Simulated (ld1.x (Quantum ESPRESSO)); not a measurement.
## protactinium, TM: configuration errors across variants

* Element: Pa (Z = 91)
* Generator: ld1.x (Quantum ESPRESSO) 7.5
* Type: norm-conserving Troullier–Martins (Kleinman–Bylander form)
* Functional: PBE
* Relativity: scalar-relativistic
* Frozen core: [Rn]
* Valence charge: 5
* Reference configuration: 5f2 6d1 7s1.5 7p0.5
* Partial waves: 7p (bound): rc 3.90 bohr; 6d (bound): rc 4.20 bohr; 5f (bound): rc 1.45 bohr; 7s (bound): rc 2.65 bohr
* Local potential: the s channel
* Core correction: none

All-electron excitation energies from the reference (eV): (1) 5f2 6d1 7s2 7p0 -1.521; (2) 5f2 6d1 7s1 7p0 5.067; (3) 5f2 6d1 7s0 7p0 16.892; (4) 5f2 6d1.5 7s1.5 7p0 -0.607; (5) 5f1 6d2 7s1 7p0 6.527; (6) 5f2 6d1 7s0 7p2 4.832; (7) 5f2 6d1 7s1 7p1 1.569.

Tests that are not counted but printed errors over 1 eV. “wave 7s (bound): rc 2.65 bohr becomes 7s (bound): rc 1.60 bohr”: 5f1 6d2 7s1 7p0 (solver errors, printed error -54.1 eV). “all radii scaled by about 0.84 (s 2.24, p 3.30, d 3.54, f 1.22 bohr)”: 5f1 6d2 7s1 7p0 (solver errors, printed error -3.0 eV).

2 further variants failed, have other tests or another functional or relativity, and are left out.

A true bound ghost makes a file unfit for plane-wave use even where its test errors are small: the radial tests pick states by their node count and pass the ghost by. Where a test does run into it, the solver fails or the error is huge.

The file “all radii scaled by about 0.84 (s 2.24, p 3.30, d 3.54, f 1.22 bohr)” misses its own reference levels by 0.6 eV.

Errors AE − PS in meV (a dash: test not solved or not reliable):

| change | (1) | (2) | (3) | (4) | (5) | (6) | (7) | bound ghosts |
| --- | --- | --- | --- | --- | --- | --- | --- | --- |
| base | +2.9 | +7.7 | +155 | +8.6 | +371 | +26 | +2.0 | none |
| wave 6d (bound): rc 4.20 bohr becomes 6d (bound): rc 4.34 bohr | +2.8 | +7.7 | +154 | +9.0 | +368 | +25 | +1.9 | none |
| wave 7s (bound): rc 2.65 bohr becomes 7s (bound): rc 1.60 bohr | +2.7 | +5.7 | +174 | +8.2 | – | +28 | +1.7 | s (extra level of the local part), p |
| all radii scaled by about 0.84 (s 2.24, p 3.30, d 3.54, f 1.22 bohr) | +9.0 | -26 | +227 | +56 | – | +119 | +10 | p, s (extra level of the local part) |
| wave 5f (bound): rc 1.45 bohr becomes 5f (bound): rc 2.06 bohr | +2.9 | +7.7 | +153 | +8.7 | +491 | +24 | +2.0 | none |

Task: Give the same row for: wave 7p (bound): rc 3.90 bohr becomes 7p (bound): rc 3.44 bohr.

Result: +3.8, +8.2, +152, +12, +365, +44, +3.3; bound ghosts: p.

Time and hardware: 6 timed runs behind this needed 3.1 to 4.6 s of wall time each (median 3.2 s), on one thread (processor not recorded).
